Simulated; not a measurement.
Ta V, configuration [Kr] 4d10 4f14 5p6 5d1 6d2 (not the ground configuration). All-electron calculation, scalar-relativistic Kohn-Sham, B86b exchange with PBE correlation, spin-polarised, spherical densities, finite nucleus; open shells are filled with parallel spins first (spin-orbit coupling, left out, can overturn this in heavy ions); Fermi nuclear charge, rms radius 5.3507 fm. Program: a radial shooting solver on a logarithmic mesh with Libxc functionals.

Unscreened Slater integrals over Kohn-Sham orbitals (eV). They are taken over the spin-up orbitals. Empty in this configuration: 5s.

integral,value
"F0(6d,6d)",6.9717
"F2(6d,6d)",3.8301
"F4(6d,6d)",2.6670
"F0(6d,5d)",8.6382
"F2(6d,5d)",2.5590
"F4(6d,5d)",1.2563
"G0(6d,5d)",0.58896
"G2(6d,5d)",0.80325
"G4(6d,5d)",0.68466
"F0(6d,4f)",9.4355
"F2(6d,4f)",1.1758
"F4(6d,4f)",0.51227
"G1(6d,4f)",0.34912
"G3(6d,4f)",0.34917
"G5(6d,4f)",0.28549
"F0(6d,5p)",8.9398
"F2(6d,5p)",2.1533
"G1(6d,5p)",1.1450
"G3(6d,5p)",0.84056
"F0(6d,5s)",9.0711
"G2(6d,5s)",1.0375
"F0(5d,5d)",15.733
"F2(5d,5d)",8.4285
"F4(5d,5d)",5.6808
"F0(5d,4f)",19.814
"F2(5d,4f)",5.2433
"F4(5d,4f)",2.5858
"G1(5d,4f)",2.1056
"G3(5d,4f)",1.8756
"G5(5d,4f)",1.4736
"F0(5d,5p)",17.469
"F2(5d,5p)",8.9475
"G1(5d,5p)",10.804
"G3(5d,5p)",6.7716
"F0(5d,5s)",18.153
"G2(5d,5s)",7.2291
"F0(4f,4f)",40.297
"F2(4f,4f)",19.442
"F4(4f,4f)",12.255
"F6(4f,4f)",8.8326
"F0(4f,5p)",24.415
"F2(4f,5p)",8.0968
"G2(4f,5p)",3.6522
"G4(4f,5p)",2.9551
"F0(4f,5s)",27.051
"G3(4f,5s)",4.4197
"F0(5p,5p)",20.170
"F2(5p,5p)",10.984
"F0(5p,5s)",21.371
"G1(5p,5s)",14.406
"F0(5s,5s)",22.904

Derived for the open shells (J is the average intra-shell exchange parameter used in DFT+U). 5d: Racah B = F2/49 - 5 F4/441 = 0.1076 eV, C = 35 F4/441 = 0.4509 eV, C/B = 4.19, F4/F2 = 0.674, J = (F2 + F4)/14 = 1.008 eV. 6d: Racah B = F2/49 - 5 F4/441 = 0.04793 eV, C = 35 F4/441 = 0.2117 eV, C/B = 4.42, F4/F2 = 0.696, J = (F2 + F4)/14 = 0.4641 eV.

Timing: the calculation behind this took 0.25 s of wall time on one thread (processor not recorded).
